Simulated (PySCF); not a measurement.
A side-by-side comparison of computed properties.

First species: Cu(PH3)(NH2) (singlet state).
Bonds: Cu1–P2, Cu1–N6. Hydrogens: H3, H4, H5 on P2; H7, H8 on N6.

Second species: Au(CNMe)Cl, C₂H₃AuClN (singlet state).
SMILES: `C[N+]#[C-]->[Au][Cl]`

Levels: CAM-B3LYP/def2-SVPD for dipole moment, HOMO energy, LUMO energy, HOMO–LUMO gap and static isotropic polarisability; TDDFT CAM-B3LYP/def2-SVPD for lowest singlet excitation; TDA CAM-B3LYP/def2-SVPD for lowest triplet excitation (Tamm–Dancoff); PBE0-D3(BJ)/def2-SVP for rotational constant A and rotational constant C. Geometries: PBE0-D3(BJ)/def2-SVP. Each species is one conformer at its optimised geometry, gas phase (atoms past krypton carry core potentials, spin–orbit coupling is left out); the electronic structure was computed with PySCF and density fitting.

(1) Which of the two has the higher static isotropic polarisability, and by how much?

(2) Which of the two has the higher HOMO energy, and by how much?

(3) Which of the two has the higher dipole moment, and by how much?

(4) Which of the two has the higher T1 energy, and by how much?

(5) Which of the two has the higher rotational constant A, and by how much?

(6) Which has the higher rotational constant C?

(7) Which has the higher HOMO–LUMO gap?

(8) Which of the two has the higher LUMO energy, and by how much?

## Answers

(1) The second: 81.2 au against 63.4 au, a difference of 17.8 au.

(2) The first: -6.42 eV against -8.62 eV, a difference of 2.20 eV.

(3) The second: 10.31 D against 5.02 D, a difference of 5.29 D.

(4) The second: 5.13 eV against 3.65 eV, a difference of 1.48 eV.

(5) The second: 156.211 GHz against 84.937 GHz, a difference of 71.274 GHz.

(6) The first: 2.399 GHz against 0.763 GHz, a difference of 1.636 GHz.

(7) The second: 8.42 eV against 6.78 eV, a difference of 1.64 eV.

(8) The first: 0.36 eV against -0.20 eV, a difference of 0.56 eV.

On the first: The 15 singlets span 3.72 to 6.10 eV, and their oscillator strengths add up to 0.39. No computed singlet falls in the visible range (750 to 380 nm, 1.65 to 3.26 eV); S1 lies 0.46 eV above its blue end.

On the second: S1 lies 3.01 eV below the HOMO–LUMO gap. The dipole equals about 34.4 × 10⁻³⁰ C·m (1 D = 3.33564 × 10⁻³⁰ C·m). Atoms past krypton carry effective core potentials; spin–orbit coupling is left out.

Wall time of the runs with 8 atoms in the input: PBE0-D3(BJ)/def2-SVP geometry optimisation (2 runs), 11 to 21 s each; TDDFT CAM-B3LYP/def2-SVPD (2 runs), 14 to 21 s each. They ran on one thread (processor not recorded). The times give a sense of scale, and aren't a controlled comparison.
